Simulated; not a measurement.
Reactions of C2H8AsN, SMILES `CNC[AsH2]`.

Program: an electronic-structure code. Geometries: PBE0-D4/def2-TZVP. ΔE: electronic, gas phase. CCSD(T)/CBS is the MP2 limit (def2-TZVPP, def2-QZVPP) plus CCSD(T) − MP2 in def2-TZVPP, frozen cores. This one scheme is used for every species. Functionals use def2-TZVPP. For As outer-core shells are correlated without core-valence functions, which leaves a few kJ/mol of doubt a bond. Scalar relativity is left out up to krypton. One conformer a species, not always the lowest.

```csv
reaction,HF/CBS(def2) (eV),PBE0-D4 (eV)
`CNC[AsH2]` + `N[SiH2]C=O` → `N[SiH]([AsH2])C=O` + dimethylamine,-0.61,-0.73
`CNC[AsH2]` + silanol → `O[SiH2]C[AsH2]` + CH₃NH₂,-0.74,-0.83
`CNC[AsH2]` + CH₃OH → `CNCOC` + arsine,0.01,0.09
`CNC[AsH2]` + BH₃ → `B[AsH2]` + dimethylamine,-0.61,-0.69
`CNC[AsH2]` + `NC(S)C=O` → `NC([AsH2])C=O` + `CNCS`,-0.01,-0.03
```

Problem. Give the CCSD(T)/CBS values in the same order. (An estimate is asked.)

Solution. The calculation gave: -0.66, -0.84, 0.14, -0.63, -0.02 eV.

Largest T1 diagnostic: 0.014, for `N[SiH2]C=O`.

Wall times of runs on species here: CCSD(T)/def2-QZVPP single point (3 runs), 4.6 s to 2.5 min each. They ran on 2 threads (processor not recorded). Development build of the program.
